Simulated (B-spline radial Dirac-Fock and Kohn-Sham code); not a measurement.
# Scattering functions of Fe⁷⁺

System: iron as Fe⁷⁺ in the configuration [Ar] 3d1, inside a Watson sphere of charge -7 and radius 2.2 Å (a model of the Madelung potential; inside it an electron's potential energy is raised by 45.8 eV).

Input file task.json (cfg lists n, l and occupation; rrms is the nuclear radius in fm):

```json
{"items": [{
  "Z": 26,
  "q": 7,
  "cfg": [[1, 0, 2], [2, 0, 2], [2, 1, 6], [3, 0, 2], [3, 1, 6], [3, 2, 1]],
  "A": 56,
  "rrms": 3.7377,
  "watson": [-7, 2.2],
  "do": ["scatter"],
  "s": [0.0, 0.07, 0.08, 0.09, 0.11, 0.13, 0.15, 0.18, 0.21, 0.24, 0.29, 0.34, 0.4, 0.47, 0.55, 0.65, 0.76, 0.9, 1.05, 1.24, 1.46, 1.71, 2.02],
  "pz": [0, 0.1, 0.2, 0.3, 0.4, 0.5, 0.6, 0.8, 1.0, 1.2, 1.4, 1.6, 1.8, 2.0, 2.5, 3.0, 4.0, 5.0, 7.0, 10.0, 15.0, 20.0, 30.0, 40.0, 60.0, 100.0],
  "hv_scatter": [1000, 2000, 5000, 10000, 17479.3, 50000, 100000, 200000]
}]}
```

Launch: `python xray_run.py task.json out`

Model: relativistic Hartree-Fock (Dirac-Fock) wave functions, averaged over the configuration. Program: a radial atomic solver. f₀ is the Fourier transform of the spherical electron density, S the Waller-Hartree incoherent function, and s = sin θ/λ. The electron scattering factor follows from the Mott-Bethe formula f_e = 0.023934 Å⁻¹·(Z − f₀)/s².

```csv
s (Å⁻¹),f₀,S,f_e (Å)
0,19.000,0.000,–
0.07,18.756,0.264,35.385
0.08,18.682,0.343,27.367
0.09,18.599,0.432,21.868
0.11,18.407,0.635,15.020
0.13,18.180,0.873,11.075
0.15,17.922,1.139,8.593
0.18,17.482,1.586,6.293
0.21,16.986,2.076,4.892
0.24,16.445,2.597,3.970
0.29,15.473,3.501,2.996
0.34,14.455,4.407,2.390
0.4,13.233,5.455,1.910
0.47,11.884,6.581,1.529
0.55,10.522,7.722,1.225
0.65,9.145,8.935,0.955
0.76,8.030,10.027,0.745
0.9,7.070,11.127,0.559
1.05,6.372,12.054,0.426
1.24,5.677,13.015,0.316
1.46,4.927,13.954,0.237
1.71,4.100,14.846,0.179
2.02,3.201,15.708,0.134
```

f₀ starts at the number of electrons, 19, and has fallen to half at s ≈ 0.62 Å⁻¹. The sum of ⟨r²⟩ over the electrons is 6.841 bohr². For an ion f_e diverges as s goes to zero, because of the net charge.

Values without a named source are computed, but for edge energies of neutral atoms, which are taken from tables.
